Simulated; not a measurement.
HSi, charge +1, singlet, geometry from GFN2-xTB (a state made from the parent by changing its charge); B3LYP5/aug-cc-pVDZ.

Here is a job for the program.
Input:
```yaml
crystal:
  periodic: [false, false, false]
  atoms:
    - {symbol: Si, position_ang: [-0.00000000, -0.00000000, -0.10010527]}
    - {symbol: H, position_ang: [0.00000000, 0.00000000, 1.40147376]}
basis:
  gaussian:
    orbitals: aug-cc-pVDZ
hamiltonian:
  xc: b3lyp5
total_charge: 1
```

What the program printed (banner, timings and long lists left out):

```
Functional definition: B3LYP5
397 factors; their error is unknown
mean field evaluation 1: about -7881.3456 eV, gradient 1.2e1 eV
mean field evaluation 2: about -7881.8486 eV, gradient 5.2e0 eV
mean field evaluation 4: about -7881.9872 eV, gradient 5.4e-2 eV
mean field evaluation 8: about -7882.0177 eV, gradient 2.5e-5 eV
mean field -7882.01772308 eV, -289.6588086995 hartree, gradient 1.8e-5 eV, S^2 0.000000; 0 other end points of the search recorded, 0 dependent functions left out
reference -7882.01788555 eV, -289.6588146705 hartree; 7, 7 occupied and 29, 29 virtual orbitals, 397 factors
Total energy: -7882.01788555 eV, -289.6588146705 hartree
```
